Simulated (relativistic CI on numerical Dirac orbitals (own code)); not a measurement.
Inner-shell lines of Pb⁵²⁺

Computed by Dirac-Coulomb-Breit CI, orbitals from a KLI potential per configuration, model QED, valence Slater integrals scaled by 0.85 (own radial code, finite nucleus).

CI space (outside the closed core [Ar]): 3d10 4s2, 3d9 4s2 4p, 3d9 4s2 4f, 3d9 4s2 5p, 3d9 4s 4p2, 3d10 4s 4p, 3d9 4s 4p 4f. Levels of other configurations are missing.

The table holds the strongest lines. The upper levels have an inner-shell vacancy. Auger decay, open to those above the ionisation limit, is not computed, and radiative decays to configurations outside the model are missing too. Absolute energies can be off by a few tenths of a per cent, and at this charge the scaling can make term splittings too narrow, so close lines can change order. LS names give the leading component, which can be well under half, for lower levels too. Brackets number the levels in order of energy.

```tsv
E (eV)	Upper	Lower	A (s⁻¹)	gA (s⁻¹)
2734.8	3d9 4s 4p 4f 3D_1 [138]	3d10 4s 4p 3P°_1 [3]	3.14e+14	9.42e+14
2734.8	3d9 4s 4p 4f 3D_1 [136]	3d10 4s 4p 3P°_0 [2]	3.09e+14	9.26e+14
2734.9	3d9 4s 4p 4f 3D_2 [139]	3d10 4s 4p 3P°_1 [3]	3.08e+14	1.54e+15
2735.7	3d9 4s 4p 4f 3P_2 [245]	3d10 4s 4p 3P°_2 [4]	2.97e+14	1.49e+15
2736.1	3d9 4s 4p 4f 3D_1 [255]	3d10 4s 4p 1P°_1 [5]	3.17e+14	9.52e+14
2736.2	3d9 4s 4p 4f 3F_2 [256]	3d10 4s 4p 1P°_1 [5]	3.08e+14	1.54e+15
2736.3	3d9 4s2 4f 3D°_1 [85]	3d10 4s2 1S_0 [1]	3.16e+14	9.48e+14
2736.8	3d9 4s 4p 4f 3D_3 [248]	3d10 4s 4p 3P°_2 [4]	1.76e+14	1.23e+15
2738.2	3d9 4s 4p 4f 3P_1 [250]	3d10 4s 4p 3P°_2 [4]	2.91e+14	8.74e+14
2833.9	3d9 4s 4p 4f 3D_1 [164]	3d10 4s 4p 3P°_0 [2]	5.33e+14	1.60e+15
2834.0	3d9 4s 4p 4f 3D_2 [169]	3d10 4s 4p 3P°_1 [3]	5.72e+14	2.86e+15
2835.5	3d9 4s 4p 4f 3P_1 [171]	3d10 4s 4p 3P°_1 [3]	5.59e+14	1.68e+15
2835.5	3d9 4s 4p 4f 3F_2 [298]	3d10 4s 4p 3P°_2 [4]	2.33e+14	1.17e+15
2836.1	3d9 4s 4p 4f 1P_1 [317]	3d10 4s 4p 1P°_1 [5]	6.01e+14	1.80e+15
2836.4	3d9 4s2 4f 1P°_1 [135]	3d10 4s2 1S_0 [1]	6.02e+14	1.81e+15
2836.6	3d9 4s 4p 4f 3D_1 [300]	3d10 4s 4p 3P°_2 [4]	3.02e+14	9.07e+14
2836.9	3d9 4s 4p 4f 1D_2 [318]	3d10 4s 4p 1P°_1 [5]	5.74e+14	2.87e+15
2837.2	3d9 4s 4p 4f 3D_3 [301]	3d10 4s 4p 3P°_2 [4]	1.85e+14	1.29e+15
2838.0	3d9 4s 4p 4f 3D_3 [303]	3d10 4s 4p 3P°_2 [4]	1.66e+14	1.16e+15
2838.6	3d9 4s 4p 4f 3G_3 [305]	3d10 4s 4p 3P°_2 [4]	1.76e+14	1.23e+15
```

The calculation behind this took 0.51 s (wall time) on one thread (processor not recorded).
